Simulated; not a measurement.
Stepwise reaction of `C[CH](C)[In]([OH])[CH](C)C` with hydrogen sulfide, as a gas-phase model of exchange steps in deposition or etching. ΔE in kJ/mol.

Gas-phase electronic energies from the program, PBE0-D4/def2-TZVP geometries. CCSD(T)/CBS is the MP2 limit (def2-TZVPP, def2-QZVPP) plus CCSD(T) − MP2 in def2-TZVPP, frozen cores. This one scheme is used for every species. Functionals use def2-TZVPP. B3LYP here is the variant with VWN-RPA as its local correlation; programs differ in this. def2 core potentials past Kr. For In outer-core shells are correlated without core-valence functions, which leaves a few kJ/mol of doubt a bond. One conformer a species, not always the lowest.

| step | reaction | PBE-D4 | B3LYP-D4 | ωB97M-V | CCSD(T)/CBS |
| --- | --- | --- | --- | --- | --- |
| 2 | `C[CH](C)[In]([OH])[SH]` + H₂S → `[OH][In]([SH])[SH]` + `CCC` | -112.1 | -116.2 | -116.4 | -110.3 |

(1) Give the row of step 1, `C[CH](C)[In]([OH])[CH](C)C` + H₂S → `C[CH](C)[In]([OH])[SH]` + `CCC`. (Estimate.)

(2) By hand: ΔE of the 2 steps together at CCSD(T)/CBS.

Results:

(1) Computed: 
```csv
step,reaction,PBE-D4,B3LYP-D4,ωB97M-V,CCSD(T)/CBS
1,`C[CH](C)[In]([OH])[CH](C)C` + H₂S → `C[CH](C)[In]([OH])[SH]` + `CCC`,-128.7,-132.4,-132.0,-126.8
```

(2) (-126.8) + (-110.3) = -237.1 kJ/mol, or -118.5 kJ/mol a step.

In ΔE each step is higher than the one before. All are downhill at CCSD(T)/CBS. PBE-D4 differs from CCSD(T)/CBS by -1.9 to -1.8 kJ/mol a step. Only this route is followed, and other bonds may react first. Isolated molecules leave out the surface, adducts and barriers. Largest T1 diagnostic: 0.015.

Wall-clock times of runs on species here (3 to 23 atoms): PBE-D4/def2-TZVPP single point (5 runs), 0.2 to 12 s each on 2 to 4 threads, plus one NVIDIA H100 GPU for 2 of the runs; PBE0-D4/def2-TZVP vibrational analysis (3 runs), 2.9 s to 1.7 min each on 2 to 4 threads. The processor was AMD EPYC 7R13 (where recorded). Some hosts and some GPUs were shared with other jobs. The program was a development build.
